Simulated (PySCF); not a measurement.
# Substituent chemical shifts

Parent skeleton `[F:1][SiH:2]1[O:3][CH2:4][SiH2:5][O:6]1`; one hydrogen on atom 4 is replaced by X. Hydrogens on one atom are averaged.

[PySCF: σ from GIAO-PBE0/pcSseg-1; GFN2-xTB geometry; equivalent nuclei averaged; one conformer; no solvent; relativity neglected]

Referencing at the same level of theory: 19F (σref 170.95) vs CFCl3; TMS for 29Si (σref 349.16), 13C (σref 186.93), 1H (σref 31.72); H2O for 17O (σref 336.08).

Question: Order these by the shift of O3, most shielded first.
A. X = CF3
B. X = OC2H5
C. X = vinyl
D. X = CH2OH
E. X = CH2OCH3
F. X = OCH3

Answer: A (55.0 ppm), E (61.0 ppm), D (63.5 ppm), C (65.8 ppm), F (110.0 ppm), B (114.5 ppm).

Question: Order these by the shift of H(Si2), most shielded first.
A. X = CHO
B. X = CHF2
C. X = OCHF2

Answer: B (4.54 ppm), C (4.73 ppm), A (5.10 ppm).

Question: Order these by the shift of C4, most shielded first.
A. X = CHF2
B. X = OCH3
C. X = CH2OH
D. X = CHO
E. X = OCHF2
F. X = CH2OCH3

Answer: F (68.4 ppm), A (71.5 ppm), C (73.6 ppm), D (84.4 ppm), E (98.9 ppm), B (102.7 ppm).

Unscaled 19F shifts against computed CFCl3 carry errors that often reach 10 to 50 ppm. Experimental scales use liquid or dissolved standards, which lie at an offset from isolated H2O (liquid H2O: subtract about 36 ppm).

Run times: 9 timed runs behind this (PBE0/pcSseg-1 NMR shielding; inputs of 13 to 18 atoms) needed 26 to 92 s of wall time each (median 56 s), on one thread of Arm Neoverse N1 or Arm Neoverse V1. The hosts were shared, so the times are rough.
